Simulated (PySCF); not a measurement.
S4. Atoms are numbered in the order given.

```xyz
4

S      0.0000     0.0000     0.0000
S      1.9003     0.0000     0.0000
S     -0.9501     1.6457     0.0000
S     -0.9501    -1.6457     0.0000
```
Charge 0, spin multiplicity 1.

The structure is a stationary point at ωB97X-D3(BJ)/def2-SVP.

Method: B3LYP/def2-TZVPD in PySCF.

Mulliken values depend strongly on the basis, most of all with diffuse functions as here. ESP charges are fitted to the potential on shells at 1.4 to 2.0 van der Waals radii. Atomic charges (e):

```json
[
 {"atom": "S1", "meta-Löwdin": "0.78", "ESP fit": "0.10", "IAO": "0.90", "Mulliken": "0.46"},
 {"atom": "S2", "meta-Löwdin": "-0.26", "ESP fit": "-0.03", "IAO": "-0.30", "Mulliken": "-0.15"},
 {"atom": "S3", "meta-Löwdin": "-0.26", "ESP fit": "-0.03", "IAO": "-0.30", "Mulliken": "-0.15"},
 {"atom": "S4", "meta-Löwdin": "-0.26", "ESP fit": "-0.03", "IAO": "-0.30", "Mulliken": "-0.15"}
]
```
